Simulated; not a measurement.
A set of 12 reactions (group exchange), with CCSD(T)/CBS values in kJ/mol:

```csv
reaction,ΔE
`CO[SiH](N)F` + CH₄ → `CO[SiH](C)N` + H–F,162.0
`FC(F)(F)O[SiH3]` + `C=CCF` → `FC/C=C/[SiH3]` + `OC(F)(F)F`,82.1
`[CH3][Sb]([CH3])[OH]` + `C1=CC1` → `[CH3][SbH][CH3]` + `OC1C=C1`,84.0
`F[SiH2]P[SiH3]` + `[BH2][GaH][CH3]` → `[BH2][GaH][CH2][SiH2]F` + `[SiH3]P`,2.2
`F[Si](F)(Cl)Cl` + `C[NH][GeH2][Cl]` → `F[Si](F)(Cl)[NH][GeH2][Cl]` + `CCl`,-0.5
`FB[SiH3]` + `C[SiH2]C=N` → `C[SiH2]B[SiH3]` + `N=CF`,172.9
`C[CH]([SiH3])[AlH][AlH2]` + `CCC` → `C[CH2][AlH][AlH2]` + `CC(C)[SiH3]`,20.9
`[SiH3][GeH2][CH2]S` + `O=CO` → `O=C(O)CS` + `[SiH3][GeH3]`,5.9
`C[CH2][SbH2]` + `N/C=C/CS` → `C[CH2][SbH][SH]` + `C/C=C/N`,-104.3
`C#C[TeH]` + `B1CS1` → `[TeH]B1CS1` + `C#C`,-87.9
`C#CC(C)(C)F` + `C1[SiH2]S1` → `C#C[SiH]1CS1` + `CC(C)F`,-61.9
`C#CCNC#C` + CH₄ → `C#CC` + `C#CNC`,2.5
```

Program: an electronic-structure code. Geometries: PBE0-D4/def2-TZVP. ΔE: electronic, gas phase. CCSD(T)/CBS is the MP2 limit (def2-TZVPP, def2-QZVPP) plus CCSD(T) − MP2 in def2-TZVPP, frozen cores. This one scheme is used for every species. Double bonds are as drawn, so ΔE can hold a change between cis and trans. Functionals use def2-TZVPP. B3LYP here is the variant with VWN-RPA as its local correlation; programs differ in this. def2 core potentials past Kr. For Ga, Ge, Sb, Te outer-core shells are correlated without core-valence functions, which leaves a few kJ/mol of doubt a bond. Scalar relativity is left out up to krypton. One conformer a species, not always the lowest.

Q: Give the mean, mean absolute and largest difference (level minus CCSD(T)/CBS, kJ/mol) for: PBE-D4, PBE0-D4, B3LYP-D4, B2PLYP, PBE, B3LYP, HF/def2-TZVPP, MP2/def2-TZVPP, SCS-MP2/def2-TZVPP, CCSD(T)/def2-TZVPP, MP2/def2-QZVPP, SCS-MP2/def2-QZVPP, MP2/CBS(def2), CCSD/CBS(def2). (Estimate.)

A: The calculation gave: 
```csv
level,mean,mean absolute,largest
PBE-D4,-3.7,6.6,-21.5
PBE0-D4,-3.9,6.1,-18.4
B3LYP-D4,-0.7,3.0,-7.9
B2PLYP,0.9,3.4,11.2
PBE,-3.0,7.2,-19.2
B3LYP,0.3,5.7,14.4
HF/def2-TZVPP,1.9,9.7,28.8
MP2/def2-TZVPP,0.9,2.3,5.5
SCS-MP2/def2-TZVPP,2.0,2.6,6.4
CCSD(T)/def2-TZVPP,-0.2,2.5,-8.7
MP2/def2-QZVPP,1.2,2.2,6.8
SCS-MP2/def2-QZVPP,2.2,2.4,7.7
MP2/CBS(def2),1.1,2.9,7.2
CCSD/CBS(def2),0.2,1.4,3.5
```

The largest T1 diagnostic in the set is 0.016, for `B1CS1` (customary mark 0.02).

CCSD(T)/CBS is a level of theory with its own doubt, and the functionals carry their triple-zeta basis error, so these figures describe this set and don't rank the functionals.

Wall times of runs on species here (2 to 15 atoms): PBE-D4/def2-TZVPP single point (47 runs), 0.2 to 14 s each on 2 to 4 threads, plus one NVIDIA H100 GPU for 2 of the runs; B3LYP-D4/def2-TZVPP single point (47 runs), 0.25 to 23 s each on 2 to 4 threads, plus one NVIDIA H100 GPU for 2 of the runs; MP2/def2-QZVPP single point (34 runs), 3.8 to 87 s each on 2 to 4 threads, plus one NVIDIA H100 GPU for 2 of the runs; PBE0-D4/def2-TZVP vibrational analysis (38 runs), 1.2 s to 11 min each on 2 to 4 threads, plus one NVIDIA H100 GPU for one of the runs. They ran on various AMD EPYC, Arm Neoverse and Intel Xeon processors (where recorded). Some hosts and some GPUs were shared, so the times are rough. The program was a development build.
